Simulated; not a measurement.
All-electron atom: Cm XLVII in [Kr] 4d10 4f4. All-electron calculation, Dirac Kohn-Sham, PBE, spin-unpolarised, spherical densities, point nucleus; open shells are shared between the two j in proportion to 2j + 1. Program: a radial shooting solver on a logarithmic mesh with Libxc functionals.

Radial electron density D(r) = 4 pi r^2 rho(r):

r (bohr),D(r) (e/bohr)
0.0008425,23.85
0.001071,32.12
0.001362,42.74
0.001731,56.02
0.0022,72.01
0.002797,90.32
0.003556,109.9
0.004521,128.6
0.005747,143.7
0.007306,151.8
0.009287,151.2
0.01181,143.2
0.01501,134.3
0.01908,134.4
0.02426,149.8
0.03083,174.2
0.0392,187.7
0.04983,176.2
0.06335,155.3
0.08053,157.8
0.1024,177.7
0.1301,163.5
0.1654,112.0
0.2103,89.78
0.2674,100.8
0.3399,80.19
0.4321,33.34
0.5493,6.466
0.6983,0.5114
0.8877,0.01351

D(r) has 4 maxima, at r = 0.00811, 0.0398, 0.108, 0.272 bohr, and minima at 0.0171, 0.0703, 0.205 bohr, inside which lie 2.10, 10.94, 29.77 electrons.

The calculation behind this took 0.1 s (wall time) on one thread (processor not recorded).
